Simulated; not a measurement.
Reactions of C2H5ClO2Si, SMILES `O=COC[SiH2]Cl`.

Calculated with an electronic-structure code (gas phase, PBE0-D4/def2-TZVP geometries, no zero-point term in ΔE). CCSD(T)/CBS is the MP2 limit (def2-TZVPP, def2-QZVPP) plus CCSD(T) − MP2 in def2-TZVPP, frozen cores. This one scheme is used for every species. Double bonds are as drawn, so ΔE can hold a change between cis and trans. One conformer a species, not always the lowest.

Q: Order these by ΔE at CCSD(T)/CBS, lowest first. (An estimate is asked.)
A. `O=COC[SiH2]Cl` + `OCS` → `O=COCS` + `OC[SiH2]Cl`
B. `O=COC[SiH2]Cl` + `[SiH3]Cl` → `Cl[SiH2]C[SiH2]Cl` + `O=CO`
C. `O=COC[SiH2]Cl` + H₂O → `OC[SiH2]Cl` + `O=CO`
D. `O=COC[SiH2]Cl` + `CC(N)=O` → `CC(=O)N[SiH2]Cl` + `COC=O`
E. `O=COC[SiH2]Cl` + NH₃ → `NCOC=O` + `[SiH3]Cl`
F. `O=COC[SiH2]Cl` + `C/C=C/O` → `C/C=C(\O)C=O` + `OC[SiH2]Cl`
G. `O=COC[SiH2]Cl` + `C[SiH2]N` → `C[SiH2]N[SiH2]Cl` + `COC=O`

A: B (-116.1 kJ/mol), G (-93.2 kJ/mol), D (-81.7 kJ/mol), A (+1.0 kJ/mol), C (+14.4 kJ/mol), E (+33.2 kJ/mol), F (+41.5 kJ/mol).

Largest T1 diagnostic: 0.016, for `O=CO`.

Wall times of runs on species here: PBE0-D4/def2-TZVP vibrational analysis (15 runs), 0.8 s to 4.7 min each. They ran on 2 to 4 threads of various AMD EPYC, Arm Neoverse and Intel Xeon processors (where recorded), plus one NVIDIA H100 GPU for one of the runs. Some shared hosts and GPUs; development build.
